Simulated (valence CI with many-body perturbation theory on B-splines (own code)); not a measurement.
**A CI+MBPT run for Ts XIV**

Computed by configuration interaction combined with many-body perturbation theory (CI+MBPT): four valence electrons over a frozen Dirac-Fock core [Rn] 5f14, radial functions for each j: 7 s, 7 p, 8 d, 6 f, 4 g, 1 h, with the one-electron correlation potential Σ1 (screened to all orders), the two-electron term Σ2, the three-electron term Σ3, Breit, model QED; selected single and double excitations, second order for the rest, scaled by the run's own slope (own B-spline code, finite nucleus).

Command, and the settings that its task file holds:

```sh
python run_cv.py task.json out
```

```
atom Ts  Z=117  mass_number=294  rms_radius_fm=6.1289
core [Rn] 5f14
valence 6d4
avg = 1
basis = M
beyond = 1
breit = 1
cap = 32000
capref = 2200
cscale = 1
de = 0.0
dress = 0
eps = 2e-08
extrap = 1
h = 0.27
hh = 1
l2 = 3
lcore = 6
maxit = 60
n2 = 5
natural = 1
nlev = 190
nno = [4, 4, 5, 4, 3, 1]
nroot = 40
nsp = [3, 3, 3, 2, 1, 0]
pt2 = 1
qed = 1
rpa = 1
s1 = 1
s2 = 1
s3 = 1
screen = 1
tol = 2e-05
whole = 1
```

(1) Roughly how long does this run take on one core of Intel(R) Xeon(R) Processor @ 2.30GHz, and how much memory?

Log. The first blocks belong to the next ion, which gives the ionisation energy. Fields: 2J, parity (1 odd), roots, reference size, generating configurations, candidates as configurations/state functions, variational space P, stored matrix elements, Davidson steps; e2 is the range of second-order energies in hartree. The first line gives the box (bohr), its intervals, the orbitals and the steps of their self-consistent field. Window is the range of levels sought, series limit the energy at which the first omitted orbital would enter, core excitation an estimate of the first excitation out of the core, left out the lowest levels not solved, and shifts from estimates the range by which levels moved from their first estimate, all in cm⁻¹.

```
rmax 12.0 intervals 61 orbitals 59 references ['6d4', '6d3 7s', '6d2 7s2', '6d3 7p', '6d3 6f'] scf 6 t 2.1
2J=3 par=0 roots 2 ref 41 generators 6 cand 3092/6938 P 860/2096 nnz 0 it 4
2J=3 par=0 roots 2 ref 41 generators 15 cand 5055/12272 P 1348/3318 nnz 2.4e+06 it 5
   second order: generators 30 cand 8267/19750 e2 -0.00002 -0.00001
reference levels 1492, estimated 932, window 695283 1/cm; series limit 1090893, core excitation 491487
2J=0 par=0 roots 10 ref 43 generators 22 cand 15101/32510 P 3355/6400 nnz 3.9e+06 it 5
2J=0 par=0 roots 10 ref 43 generators 72 cand 31683/75399 P 7233/15075 nnz 1.3e+07 it 6
   second order: generators 148 cand 53827/131496 e2 -0.00010 -0.00001
2J=2 par=0 roots 13 ref 94 generators 18 cand 13777/82767 P 1396/6395 nnz 5.5e+06 it 5
2J=2 par=0 roots 13 ref 94 generators 70 cand 34902/210261 P 5455/26600 nnz 5.9e+07 it 7
   second order: generators 132 cand 50418/323546 e2 -0.00017 -0.00003
2J=8 par=0 roots 17 ref 139 generators 25 cand 16495/172505 P 1183/8021 nnz 9.3e+06 it 8
2J=8 par=0 roots 17 ref 139 generators 80 cand 36682/396905 P 4757/31993 nnz 1e+08 it 8
   second order: generators 164 cand 62661/723840 e2 -0.00048 -0.00006
2J=4 par=0 roots 23 ref 144 generators 31 cand 19332/156411 P 1330/8039 nnz 8.7e+06 it 6
2J=4 par=0 roots 23 ref 144 generators 109 cand 37850/325645 P 5150/31995 nnz 9.5e+07 it 8
   second order: generators 203 cand 63775/596845 e2 -0.00059 -0.00006
2J=6 par=0 roots 18 ref 145 generators 18 cand 14501/146405 P 1071/8025 nnz 9.4e+06 it 7
2J=6 par=0 roots 18 ref 145 generators 67 cand 36595/371314 P 4233/31993 nnz 1e+08 it 8
   second order: generators 149 cand 60183/668429 e2 -0.00063 -0.00009
2J=10 par=0 roots 8 ref 102 generators 12 cand 8722/88176 P 945/6403 nnz 5.9e+06 it 5
2J=10 par=0 roots 8 ref 102 generators 46 cand 28110/296676 P 4358/31996 nnz 1e+08 it 8
   second order: generators 104 cand 52634/605015 e2 -0.00025 -0.00006
2J=12 par=0 roots 5 ref 70 generators 9 cand 6120/56632 P 1091/6389 nnz 6.1e+06 it 5
2J=12 par=0 roots 5 ref 70 generators 28 cand 22636/217919 P 3983/27403 nnz 7.7e+07 it 7
   second order: generators 72 cand 46526/485590 e2 -0.00018 -0.00005
2J=4 par=1 roots 34 ref 140 generators 32 cand 17453/143382 P 1178/8024 nnz 8.4e+06 it 8
2J=4 par=1 roots 34 ref 140 generators 104 cand 45215/403695 P 4441/31989 nnz 8.6e+07 it 12
   second order: generators 219 cand 72268/676456 e2 -0.00100 -0.00017
2J=2 par=1 roots 24 ref 103 generators 29 cand 16654/94078 P 1532/7389 nnz 6.3e+06 it 11
...
2J=14 par=1 roots 4 ref 20 generators 31 cand 21544/182204 P 3737/24785 nnz 7.1e+07 it 9
   second order: generators 73 cand 37141/332983 e2 -0.00011 -0.00007
2J=16 par=1 roots 2 ref 7 generators 5 cand 4669/29730 P 1314/6388 nnz 7.1e+06 it 4
2J=16 par=1 roots 2 ref 7 generators 18 cand 14933/107129 P 2492/13621 nnz 2.9e+07 it 5
   second order: generators 45 cand 28328/216162 e2 -0.00008 -0.00007
2J=18 par=1 roots 1 ref 1 generators 2 cand 3524/26066 P 1160/5282 nnz 6.2e+06 it 3
2J=18 par=1 roots 1 ref 1 generators 9 cand 10398/66331 P 1642/7816 nnz 1.2e+07 it 5
   second order: generators 25 cand 20095/120015 e2 -0.00007 -0.00007
left out: unestimated 923149, estimated 733986, shifts from estimates -44 to 99
operators 14.3
```

The Davidson iterations converged.

No measured levels were compared; by estimate terms of the open shell hold to 2 to 4 % of their energy, and close levels can change places. Excitations out of the core, of the other parity, are not computed and may begin above about 48.7 eV (a cautious bound); beyond it only levels of the ground parity were kept, without lifetimes. The start configuration was taken from a lighter ion of the sequence.

```yaml
Valence_energy: -38.12484 hartree
Ionisation_energy: 229.52 eV
Reference_configurations_for_the_orbitals: 6d4, 6d3 7s, 6d2 7s2, 6d3 7p, 6d3 6f
Radial_orbitals: 59
Box_radius: 12.02 bohr
Largest_variational_space: 32000
Lowest_levels: (6d3/2^4) J=0 0.0, (6d3/2^3 6d5/2) J=1 55447, (6d3/2^3 6d5/2) J=4 71263, (6d3/2^3 6d5/2) J=2 71933, (6d3/2^3 6d5/2) J=3 76397, (6d3/2^2 6d5/2^2) J=0 [a] 122340, (6d3/2^2 6d5/2^2) J=2 [a] 122750, (6d3/2^2 6d5/2^2) J=4 [a] 126410, (6d3/2^2 6d5/2^2) J=3 [a] 127490, (6d3/2^2 6d5/2^2) J=5 133680, (6d3/2^2 6d5/2^2) J=1 136340, (6d3/2^2 6d5/2^2) J=6 138360, (6d3/2^2 6d5/2^2) J=3 [b] 141690, (6d3/2^2 6d5/2^2) J=2 [b] 143010 cm⁻¹
```

Levels are named by their leading jj configuration (3d3/2^4 stands for four electrons in 3d with j = 3/2), which in mixed levels can hold well under half, so a name can repeat and another be missing. Letters in brackets count levels of one name in rising energy.

Results:

(1) 6.6 min on 1 thread of Intel(R) Xeon(R) Processor @ 2.30GHz, on a shared host, peak memory 1.3 GiB.
